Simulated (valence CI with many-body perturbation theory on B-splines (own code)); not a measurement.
# Energy levels of Fl¹⁰¹⁺

Level of theory: relativistic CI+MBPT: three valence electrons over a frozen Dirac-Fock core [Ne], radial functions for each j: 9 s, 9 p, 8 d, 6 f, 3 g, 1 h, with the one-electron correlation potential Σ1 (screened to all orders), the two-electron term Σ2, the three-electron term Σ3, Breit, model QED; selected single and double excitations, second order for the rest, scaled by the run's own slope (own B-spline code, finite nucleus).

The last digits are not significant, and no measured levels were compared; by estimate large intervals hold to a few tenths of a per cent, small ones and those within an open d or f shell to about a per cent. The start configuration was taken from a lighter ion of the sequence.

Levels 1 to 37 of 37, with energies above the lowest level, (3s^2 3p1/2) J=1/2. "Leading %" is the weight of the configuration and term that name the level; weights of strongly mixed levels are sums over their largest components and can fall short, so below about 35 % the name and the second component can differ from the true leading terms, or belong to a minority configuration. In the jj column 3d3/2^4 stands for four electrons in 3d with j = 3/2. Lifetimes count E1, E2, E3, M1 and M2 decay at the calculated energies, and are blank where another channel may lead or the interval is too uncertain; long ones can be off by a factor of two.

| No. | Configuration | Term | J | E (eV) | Leading % | Leading jj | g | Lifetime |
| --- | --- | --- | --- | --- | --- | --- | --- | --- |
| 1 | 3s²3p | ²P° | 1/2 | 0.0 | 100 | 3s^2 3p1/2 (100 %) | 0.610 |  |
| 2 | 3s3p² | ⁴P | 1/2 | 329.8 | 46 | 3s 3p1/2^2 (100 %) | 1.971 | 10.1 ps |
| 3 | 3s²3p | ²P° | 3/2 | 3356.7 | 99 | 3s^2 3p3/2 (99 %) | 1.297 | 3.17 ps |
| 4 | 3s3p² | ⁴P | 3/2 | 3626.0 | 84 | 3s 3p1/2 3p3/2 (98 %) | 1.562 | 468 fs |
| 5 | 3s3p² | ²D | 5/2 | 3658.7 | 66 | 3s 3p1/2 3p3/2 (100 %) | 1.293 | 14.2 ps |
| 6 | 3s3p² | ²D | 3/2 | 3685.2 | 36 | 3s 3p1/2 3p3/2 (70 %) | 0.965 | 26.8 fs |
| 7 | 3s3p² | ²P | 1/2 | 3711.7 | 67 | 3s 3p1/2 3p3/2 (100 %) | 1.299 | 4.05 fs |
| 8 | 3s²3d | ²D | 3/2 | 3775.2 | 68 | 3s^2 3d3/2 (68 %) | 0.825 | 2.84 fs |
| 9 | 3s3p3d | ⁴F° | 3/2 | 3985.6 | 65 | 3s 3p1/2 3d3/2 (91 %) | 0.593 | 1.37 ps |
| 10 | 3s3p3d | ²F° | 5/2 | 4022.6 | 39 | 3s 3p1/2 3d3/2 (100 %) | 0.975 | 7.91 ps |
| 11 | 3p³ | ²P° | 3/2 | 4022.6 | 32 | 3p1/2^2 3p3/2 (65 %) | 1.149 | 46.7 fs |
| 12 | 3s3p3d | ⁴D° | 1/2 | 4077.9 | 51 | 3s 3p1/2 3d3/2 (100 %) | 0.413 | 5.18 fs |
| 13 | 3s3p3d | ²P° | 3/2 | 4103.1 | 23 | 3s 3p1/2 3d3/2 (74 %) | 1.229 | 2.83 fs |
| 14 | 3s²3d | ²D | 5/2 | 4343.2 | 99 | 3s^2 3d5/2 (99 %) | 1.167 | 274 fs |
| 15 | 3p²3d | ²D | 3/2 | 4384.7 | 44 | 3p1/2^2 3d3/2 (99 %) | 0.761 | 1.95 ps |
| 16 | 3s3p3d | ⁴P° | 5/2 | 4618.3 | 38 | 3s 3p1/2 3d5/2 (100 %) | 1.332 | 279 fs |
| 17 | 3s3p3d | ²F° | 7/2 | 4646.6 | 42 | 3s 3p1/2 3d5/2 (100 %) | 1.201 | 309 fs |
| 18 | 3s3p3d | ²F° | 5/2 | 4666.2 | 49 | 3s 3p1/2 3d5/2 (100 %) | 1.011 | 280 fs |
| 19 | 3s3p3d | ²P° | 3/2 | 4670.1 | 40 | 3s 3p1/2 3d5/2 (99 %) | 1.112 | 153 fs |
| 20 | 3p²3d | ²D | 5/2 | 5011.1 | 37 | 3p1/2^2 3d5/2 (99 %) | 1.168 | 278 fs |
| 21 | 3s3p² | ⁴P | 5/2 | 7003.0 | 66 | 3s 3p3/2^2 (100 %) | 1.424 | 16.6 fs |
| 22 | 3s3p² | ²S | 1/2 | 7069.7 | 67 | 3s 3p3/2^2 (100 %) | 1.936 | 5.50 fs |
| 23 | 3s3p² | ²P | 3/2 | 7081.4 | 56 | 3s 3p3/2^2 (100 %) | 1.168 | 2.72 fs |
| 24 | 3p³ | ²D° | 5/2 | 7342.2 | 49 | 3s 3p3/2 3d3/2 (50 %) | 1.181 | 12.7 fs |
| 25 | 3p³ | ⁴S° | 3/2 | 7360.2 | 41 | 3p1/2 3p3/2^2 (74 %) | 1.411 | 4.97 fs |
| 26 | 3s3p3d | ⁴P° | 1/2 | 7383.6 | 67 | 3s 3p3/2 3d3/2 (80 %) | 1.911 | 6.08 fs |
| 27 | 3s3p3d | ⁴D° | 3/2 | 7387.0 | 38 | 3s 3p3/2 3d3/2 (82 %) | 1.210 | 3.65 fs |
| 28 | 3p³ | ²P° | 1/2 | 7394.1 | 54 | 3p1/2 3p3/2^2 (54 %) | 0.797 | 5.34 fs |
| 29 | 3s3p3d | ²F° | 7/2 | 7396.6 | 49 | 3s 3p3/2 3d3/2 (100 %) | 1.170 | 7.06 fs |
| 30 | 3p³ | ²D° | 5/2 | 7403.4 | 31 | 3s 3p3/2 3d3/2 (68 %) | 1.104 | 3.45 fs |
| 31 | 3s3p3d | ²D° | 3/2 | 7453.3 | 53 | 3s 3p3/2 3d3/2 (92 %) | 1.000 | 2.37 fs |
| 32 | 3s3p3d | ²F° | 5/2 | 7469.6 | 49 | 3s 3p3/2 3d3/2 (81 %) | 0.990 | 1.96 fs |
| 33 | 3s3p3d | ²P° | 1/2 | 7486.6 | 50 | 3s 3p3/2 3d3/2 (74 %) | 0.604 | 1.85 fs |
| 34 | 3p²3d | ²F | 5/2 | 7685.9 | 44 | 3p1/2 3p3/2 3d3/2 (88 %) | 0.936 | 11.1 fs |
| 35 | 3p²3d | ⁴F | 3/2 | 7702.4 | 41 | 3p1/2 3p3/2 3d3/2 (97 %) | 0.848 | 6.56 fs |
| 36 | 3p²3d | ⁴D | 1/2 | 7709.0 | 80 | 3p1/2 3p3/2 3d3/2 (100 %) | 0.155 | 5.37 fs |
| 37 | 3p²3d | ²G | 7/2 | 7716.4 | 58 | 3p1/2 3p3/2 3d3/2 (100 %) | 0.976 | 5.80 fs |

The ionisation energy to 3s² ¹S0 of the next ion comes out as 20617 eV. All 37 levels together are meant to be complete up to 7751.4 eV.

Timing: the run behind this needed 17 s on one thread of Arm Neoverse V1. The host was shared, so the time is rough.
